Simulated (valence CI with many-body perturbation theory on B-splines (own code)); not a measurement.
## Og44+: one-electron terms

Method: configuration interaction combined with many-body perturbation theory (CI+MBPT): six valence electrons over a frozen Dirac-Fock core [Xe] 4f14, a basis of 7 s, 7 p, 8 d, 6 f, 4 g, 1 h functions for each j, with the one-electron correlation potential Σ1 (screened to all orders), the two-electron term Σ2, the three-electron term Σ3, Breit, model QED; selected single and double excitations, second order for the rest, scaled by the run's own slope (own B-spline code, finite nucleus).

The last digits are not significant, and no measured levels were compared; by estimate large intervals hold to a few tenths of a per cent, small ones and those within an open d or f shell to about a per cent. Among the levels kept, up to 530 cm⁻¹ of a level comes from second order outside the variational space, and about a tenth of that is noise between levels of different J, which matters for small intervals. The list stops below the first excitations out of the core. Only levels of the ground parity were solved; by the run's estimate the other parity begins above the list, which can be wrong where configurations are misplaced. The start configuration was taken from a lighter ion of the sequence.

These are the spectroscopic orbitals of the CI (the correlating ones are not listed), shaped by the core and the other valence electrons. h is the expectation value of the core's Dirac-Fock operator, without the valence repulsion; Σ1 is computed up to l = 3 at one energy for each symmetry, that of its lowest orbital but kept below the first core excitation, so for empty shells it is not the orbital's own correlation shift; Breit and QED include the response of the core, and the two lowest orbitals of each symmetry also the frequency dependence of Breit exchange, which makes a step in that column.

```csv
Orbital,h (hartree),Σ1 (cm⁻¹),Breit (cm⁻¹),QED (cm⁻¹),⟨r⟩ (bohr)
6s1/2,-59.661,-16778,12965,8401,0.6619
7s1/2,-39.891,-6815,6978,4587,0.9921
8s1/2,-28.617,-3639,4119,2770,1.389
6p1/2,-57.264,-17848,19280,1993,0.6733
7p1/2,-38.55,-7455,10650,1119,1.010
8p1/2,-27.786,-4010,6219,685,1.414
6p3/2,-50.861,-10633,6810,2022,0.7657
7p3/2,-34.997,-5078,4005,1201,1.117
8p3/2,-25.597,-2904,3065,756,1.539
5d3/2,-74.632,-22999,14527,-1137,0.4704
6d3/2,-47.176,-10976,6813,-378,0.7820
7d3/2,-32.852,-5595,3879,-201,1.154
5d5/2,-72.486,-20058,9037,-309,0.4871
6d5/2,-46.106,-10902,4447,-19.3,0.8019
7d5/2,-32.236,-5613,2644,-0.7,1.177
5f5/2,-63.534,-40502,4513,-1387,0.4956
6f5/2,-41.703,-12045,2415,-587,0.8325
5f7/2,-62.928,-33529,1821,-964,0.5025
6f7/2,-41.382,-11352,1083,-391,0.8401
5g7/2,-54.268,,102,-805,0.4968
5g9/2,-54.142,,-1263,-672,0.4995
```

Among the shells of the start configuration 5d6, Σ1 is largest in size for 5d3/2, where it is 0.14 % of h.

Lowest root of each symmetry, sizes in configuration state functions:

```csv
J,Parity,Roots,Reference,Variational,Second order,Change by selected CI (cm⁻¹),Change by second order (cm⁻¹)
0,even,4,9,22539,599939,-41429,-36
1,even,4,15,34399,1719193,-34440,-85
2,even,8,25,33998,2696463,-34943,-320
3,even,6,23,32082,3296611,-32247,-326
4,even,7,19,32832,3621062,-32397,-441
5,even,2,10,30602,3466819,-32929,-291
6,even,2,6,31140,3166054,-31893,-169
```

Time and hardware: the run behind this took 42 min of wall time on one thread of Intel Xeon at 2.3 GHz. The host was shared with other jobs.
